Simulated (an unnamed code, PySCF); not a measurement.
Energy difference R1 + R2 → P1, each structure at its B3LYP-D3(BJ)/def2-TZVP stationary point, reached from a drawn start (curvature not checked).
P1, FH3O (SMILES F.O) (charge 0, multiplicity 1):
```xyz
5

O      0.1655     0.0645     0.7099
H     -0.4929    -0.4498     1.1903
H      1.0074    -0.3876     0.8345
H     -0.2299     0.3416    -0.9102
F     -0.4499     0.4313    -1.8244
```
R1: H2O (SMILES O), charge 0, multiplicity 1.
R2: HF (SMILES F), charge 0, multiplicity 1.

P less R. No zero-point or thermal terms. One arrangement of each flexible species, with no search for the lowest. No counterpoise correction.

Cores are frozen in the correlated methods.

Programs: the unnamed code with Gaussian orbitals; PySCF for the D3/D4 terms. All values are computed, each at the level named.

Total energies in hartree:

| structure | PBE/def2-TZVPPD | B3LYP-D3(BJ)/def2-TZVPPD | CCSD(T)/aug-cc-pVTZ |
|---|---|---|---|
| P1 | -176.795128 | -176.980252 | -176.706093 |
| R1 | -76.383563 | -76.470022 | -76.342293 |
| R2 | -100.396644 | -100.495381 | -100.349563 |

Work out the reaction energy at each level in kcal/mol (1 hartree = 627.50947 kcal/mol), and say how far PBE/def2-TZVPPD lies from CCSD(T)/aug-cc-pVTZ.


- PBE/def2-TZVPPD: (-176.795128) − (-76.383563) − (-100.396644) = -0.014921 hartree = -9.36 kcal/mol
- B3LYP-D3(BJ)/def2-TZVPPD: (-176.980252) − (-76.470022) − (-100.495381) = -0.014849 hartree = -9.32 kcal/mol
- CCSD(T)/aug-cc-pVTZ: (-176.706093) − (-76.342293) − (-100.349563) = -0.014237 hartree = -8.93 kcal/mol
PBE/def2-TZVPPD less CCSD(T)/aug-cc-pVTZ: -0.43 kcal/mol. CCSD(T)/aug-cc-pVTZ is the level counted from, the highest shown, and no exact or measured value.
